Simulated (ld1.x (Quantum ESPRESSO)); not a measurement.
# How hard is this magnesium (Mg) PAW potential?

| Item | Value |
| --- | --- |
| Element | Mg (Z = 12) |
| Generator | ld1.x (Quantum ESPRESSO) 7.5 |
| Type | PAW |
| Functional | LDA (PZ) |
| Relativity | scalar-relativistic |
| Frozen core | [He] 2s2 |
| Valence charge | 8 |
| Reference configuration | 2p6 3s2 3p0 |
| Partial waves | 3s (bound): rcut 1.85, rcutus 2.25 bohr; 3s channel at 0.1 Ry: rcut 1.85, rcutus 2.25 bohr; 2p (bound): rcut 1.05, rcutus 1.10 bohr; 3p (bound, empty): rcut 1.05, rcutus 1.10 bohr |
| Local potential | all-electron potential smoothed inside 1.05 bohr (lloc = -1) |
| Core correction | Bessel-smoothed model core inside 0.85 bohr |
| Augmentation charge | BESSEL, radius 0.85 bohr |

The pseudo-atom Hamiltonian at the reference potential is diagonalised in spherical Bessel functions j_l(qr) that vanish at 20 bohr, with q² up to the cutoff. All-electron valence levels (Ry): 3s -0.3519, 2p -3.4335, 3p -0.1012.

Question: How do the lowest levels (Ry) of each channel move with the cutoff, and are there ghosts?

Answer:

| cutoff (Ry) | s #1 | s #2 | p #1 | p #2 | p #3 | d #1 | f #1 | f #2 | Σ f·Δε (mRy) |
| --- | --- | --- | --- | --- | --- | --- | --- | --- | --- |
| 8 | -0.3518 | 0.0038 | -1.1770 | -0.0237 | 0.0718 | 0.0550 | 0.1095 | 0.2323 | 13538.6 |
| 12 | -0.3518 | 0.0038 | -1.9185 | -0.0471 | 0.0612 | 0.0550 | 0.1095 | 0.2323 | 9089.7 |
| 18 | -0.3519 | 0.0038 | -2.6828 | -0.0675 | 0.0546 | 0.0549 | 0.1095 | 0.2323 | 4503.9 |
| 25 | -0.3519 | 0.0038 | -3.1208 | -0.0799 | 0.0513 | 0.0549 | 0.1095 | 0.2323 | 1876.1 |
| 35 | -0.3519 | 0.0038 | -3.3439 | -0.0883 | 0.0492 | 0.0549 | 0.1095 | 0.2323 | 537.7 |
| 50 | -0.3519 | 0.0038 | -3.4195 | -0.0940 | 0.0479 | 0.0549 | 0.1095 | 0.2323 | 83.8 |
| 60 | -0.3519 | 0.0038 | -3.4300 | -0.0966 | 0.0473 | 0.0549 | 0.1095 | 0.2323 | 20.6 |
| 80 | -0.3519 | 0.0038 | -3.4327 | -0.1002 | 0.0465 | 0.0549 | 0.1095 | 0.2323 | 4.6 |
| 100 | -0.3519 | 0.0038 | -3.4331 | -0.1011 | 0.0463 | 0.0549 | 0.1095 | 0.2323 | 2.2 |
| 120 | -0.3519 | 0.0038 | -3.4334 | -0.1012 | 0.0463 | 0.0549 | 0.1095 | 0.2323 | 0.5 |
| 160 | -0.3519 | 0.0038 | -3.4334 | -0.1012 | 0.0463 | 0.0549 | 0.1095 | 0.2323 | 0.3 |
| 400 | -0.3519 | 0.0038 | -3.4335 | -0.1012 | 0.0463 | 0.0549 | 0.1095 | 0.2323 | 0.0 |

Result: no extra level below or beside the all-electron valence levels (s, p, d, f tested); 10 mRy is reached at 70 Ry and 1 mRy at 120 Ry.

1 of 9 tests not solved or not reliable.

The run behind this needed 2.7 s of wall time on one thread (processor not recorded).
